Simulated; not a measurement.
Reactions of CH6AlBTe (`CB[Te][AlH2]`).

Program: an electronic-structure code. Geometries: PBE0-D4/def2-TZVP. ΔE: electronic, gas phase. CBS: MP2 limit from def2 TZ/QZ plus the TZ coupled-cluster correction, frozen cores. This one scheme is used for every species, atoms too. DFT in def2-TZVPP. Open shells (•) are unrestricted, without spin–orbit coupling. Spin–orbit coupling would lower the free atoms: a little for Al, B, C; strongly for Te. Elements past krypton have def2 core potentials. For Te outer-core shells are correlated without core-valence functions, so the limit isn't a true one: a few kJ/mol of doubt a bond, and 10 to 20 or more in all where bonds break to atoms. One conformer a species, not always the lowest. Close contacts that the SMILES don't draw, and that count in the energies: Al···F 2.00 Å in `FC[S][AlH2]`.

| reaction | MP2/CBS(def2) (eV) | HF/CBS(def2) (eV) | ωB97M-V (eV) |
| --- | --- | --- | --- |
| `CB[Te][AlH2]` → Al• + B• + C• + 6 H• + Te• | 33.51 | 25.33 | 33.11 |
| `CB[Te][AlH2]` + `CSCF` → `FC[S][AlH2]` + `CB[Te]C` | -0.25 | -0.06 | -0.25 |
| `CB[Te][AlH2]` + `[NH2][AlH2]` → `[AlH2][NH][AlH2]` + `CB[TeH]` | 0.17 | 0.08 | 0.07 |
| `CB[Te][AlH2]` + HCl → `[AlH2][Cl]` + `CB[TeH]` | -0.56 | -0.76 | -0.67 |
| `CB[Te][AlH2]` + `CCF` → `C[CH](F)[AlH2]` + `CB[TeH]` | 1.61 | 1.59 | 1.43 |

Problem. Give the CCSD(T)/CBS values in the same order. (Best estimate.)

Solution. Computed: 33.26, -0.27, 0.11, -0.61, 1.51 eV.

Largest T1 diagnostic: 0.018, for Al•.

Wall times of runs on species here (2 to 11 atoms): PBE0-D4/def2-TZVPP single point (11 runs), 0.2 to 3.5 s each; wB97M-V/def2-TZVPP single point (11 runs), 0.8 to 14 s each; PBE0-D4/def2-TZVP relaxation (11 runs), 0.65 to 56 s each; PBE0-D4/def2-TZVP vibrational analysis (10 runs), 1.5 s to 2.7 min each. They ran on 2 to 4 threads of various AMD EPYC, Arm Neoverse and Intel Xeon processors (where recorded). Some hosts were shared, so the times are rough. The program was a development build.
